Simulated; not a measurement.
Values are calculated unless marked as measured or tabulated.
Hs, configuration [Rn] 5f14 6d6 7s2.

Level of theory: scalar-relativistic Kohn-Sham, LDA (Slater exchange, VWN5 correlation), spin-polarised, spherical densities, finite nucleus; open shells are filled with parallel spins first (spin-orbit coupling, left out, can overturn this in heavy ions); Fermi nuclear charge, rms radius 5.97 fm (estimated from 0.836 A^(1/3) + 0.57 fm); hard spherical wall at 10 bohr (a radial shooting solver on a logarithmic mesh with Libxc functionals).

Energy parts (hartree):
| part | energy |
|---|---|
| total | -42505.2081 |
| kinetic | 54565.0614 |
| electron-nucleus | -111789.5385 |
| Hartree | 15335.9710 |
| exchange-correlation | -616.7021 |

Orbitals (lengths in bohr, moments of r in powers of bohr; <r^-3> diverges for s and p1/2):
orbital  occ.  eigenvalue (hartree)   <r^-3>   <1/r>
1s up       1             -6394.378        -   170.4
1s down     1             -6394.378        -   170.4
2s up       1             -1278.596        -   40.27
2s down     1             -1278.592        -   40.27
2p up       3             -985.7169    97360   29.84
2p down     3             -985.7136    97360   29.84
3s up       1             -338.9330        -   14.49
3s down     1             -338.9313        -   14.49
3p up       3             -260.3361    25210   11.65
3p down     3             -260.3344    25210   11.65
3d up       5             -208.7048     2337   10.55
3d down     5             -208.7022     2337   10.55
4s up       1             -94.53821        -   6.350
4s down     1             -94.53517        -   6.350
4p up       3             -69.05741     7193   5.265
4p down     3             -69.05444     7193   5.265
4d up       5             -49.40338    625.3   4.725
4d down     5             -49.39998    625.3   4.725
4f up       7             -30.57956    146.4   4.376
4f down     7             -30.57637    146.4   4.376
5s up       1             -23.44458        -   2.995
5s down     1             -23.43798        -   2.995
5p up       3             -15.03464     2000   2.481
5p down     3             -15.02837     2000   2.481
5d up       5              -8.01214    150.6   2.105
5d down     5              -8.00504    150.6   2.106
5f up       7              -1.58355    23.35   1.625
5f down     7              -1.56752    23.51   1.631
6s up       1              -3.86735        -   1.317
6s down     1              -3.83554        -   1.323
6p up       3              -1.76359    352.2   1.007
6p down     3              -1.70771    359.4   1.015
6d up       5              -0.22433    12.33  0.6293
6d down     1              -0.15665    11.92  0.6156
6f up       0               0.18046  0.02428  0.1717
6f down     0               0.18413  0.01792  0.1681
7s up       1              -0.31197        -  0.4624
7s down     1              -0.25866        -  0.4437
7p up       0              -0.04791    21.73  0.2893
7p down     0              -0.02777    16.93  0.2698
7d up       0               0.10774    1.194  0.2016
7d down     0               0.11413    1.374  0.2045

The highest occupied level is 6d down at -4.263 eV. The electron density at the nucleus is 2.807e+07 e/bohr^3 (large components only). The spin density at the nucleus is 9.1 e/bohr^3 (1s -0.8, 2s -5.3, 3s 1.6, 4s 2.1, 5s -0.1, 6s -96.2, 7s 107.9). The density falls to 0.001 e/bohr^3 at r = 4.61 bohr. Spin moment in Bohr magnetons: 4. The pressure on the wall is 0.00379 GPa.

The calculation behind this took 0.27 s (wall time) on one thread (processor not recorded).
